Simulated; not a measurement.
All-electron atom: neutral carbon in 1s1.5 2s2 2p2 3p0.5 (fractional occupations, a model configuration).

Calculated with a radial shooting solver on a logarithmic mesh with Libxc functionals: Dirac Kohn-Sham, PBE, spin-unpolarised, spherical densities, finite nucleus; open shells are shared between the two j in proportion to 2j + 1; Fermi nuclear charge, rms radius 2.4702 fm.

Energy parts (hartree):
| part | energy |
|---|---|
| total | -32.48413 |
| kinetic | 32.38889 |
| electron-nucleus | -75.36840 |
| Hartree | 14.79117 |
| exchange-correlation | -4.29580 |

Orbitals (lengths in bohr, moments of r in powers of bohr; r(max) is where P^2 peaks; r(90%) holds 90 % of the orbital's charge):
| orbital | occ. | eigenvalue (hartree) | r(max) | r(90%) | <r^2> | <1/r> | small-component weight |
|---|---|---|---|---|---|---|---|
| 1s1/2 | 1.5 | -11.11257 | 0.1709 | 0.472 | 0.09377 | 5.773 | 4.43e-04 |
| 2s1/2 | 2 | -0.71301 | 1.131 | 2.28 | 2.487 | 1.009 | 5.31e-05 |
| 2p1/2 | 0.666667 | -0.39189 | 1.042 | 2.53 | 2.820 | 0.9084 | 4.48e-05 |
| 2p3/2 | 1.33333 | -0.39137 | 1.042 | 2.53 | 2.824 | 0.9075 | 4.48e-05 |
| 3p1/2 | 0.166667 | -0.03054 | 8.093 | 13.8 | 95.93 | 0.1373 | 1.94e-06 |
| 3p3/2 | 0.333333 | -0.03053 | 8.095 | 13.8 | 95.98 | 0.1372 | 1.94e-06 |

The highest occupied level is 3p3/2 at -0.831 eV. The electron density at the nucleus is 105.1 e/bohr^3. Summed over all electrons, <r^2> = 58.74 bohr^2, which gives a Langevin (diamagnetic) susceptibility term of -46.5 x 10^-6 cm^3/mol. The density falls to 0.001 e/bohr^3 at r = 3.37 bohr.

Run time: the run behind this took 0.11 s of wall time on one thread (processor not recorded).
